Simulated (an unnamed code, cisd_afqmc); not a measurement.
System: C2H3F3, charge 0, singlet. C2H3F3 (1,1,1-trifluoroethane, SMILES CC(F)(F)F).
B3LYP-D3(BJ)/def2-TZVP minimum from the unnamed code:
```
C
F 1 1.3504
F 1 1.3504 2 107.01
F 1 1.3504 2 107.01 3 114.42
C 1 1.5015 2 111.83 3 -122.79
H 5 1.0883 1 109.29 2 -60.00
H 5 1.0883 6 109.65 1 119.77
H 5 1.0883 6 109.65 7 120.45
```
Charge 0, spin multiplicity 1.

Atomisation energy term by term, kcal/mol (programs: unnamed code, cisd_afqmc). Radicals and triplets start from unrestricted determinants; spin-orbit coupling is neglected. Cores are frozen in correlated methods. Rows without X2C or -DK are non-relativistic. AFQMC is phaseless with a CISD trial state; ± is one standard error, without the phaseless bias. Outlying blocks are dropped, and bars are widened where a walk drifts. Over all cases where full CI ran beside it in this data, AFQMC minus full CI had a median of +0.1 mEh and passed +0.4 mEh in a tenth of the cases. CBS(X,Y): correlation extrapolated as X^-3, Hartree-Fock from the larger set. A bracket is a step between two methods taken in the basis named. '+ core + X2C': CCSD(T) terms for core correlation (cc-pwCVTZ) and scalar relativity (cc-pVTZ-DK). Where a partner has so few electrons that a lower coupled-cluster level is exact, that level stands in.

```json
[
 {"term": "Hartree-Fock", "basis": "cc-pVQZ", "kcal/mol": "544.37"},
 {"term": "CCSD correlation", "basis": "CBS(cc-pVTZ,cc-pVQZ)", "kcal/mol": "200.85"},
 {"term": "(T)", "basis": "CBS(cc-pVTZ,cc-pVQZ)", "kcal/mol": "14.94"},
 {"term": "CCSDT(Q) - CCSD(T)", "basis": "cc-pVDZ", "kcal/mol": "0.75"},
 {"term": "core correlation", "basis": "cc-pwCVTZ", "kcal/mol": "2.36"},
 {"term": "scalar relativity", "basis": "X2C, cc-pVTZ-DK", "kcal/mol": "-0.87"},
 {"term": "minus zero-point energy", "basis": "B3LYP-D3(BJ)/def2-TZVP, harmonic", "kcal/mol": "-32.69"},
 {"term": "sum: D0", "basis": "", "kcal/mol": "729.7"}
]
```

The step beyond CCSD(T) by other levels: AFQMC/CISD in cc-pVTZ 0.01 ± 0.27 kcal/mol.
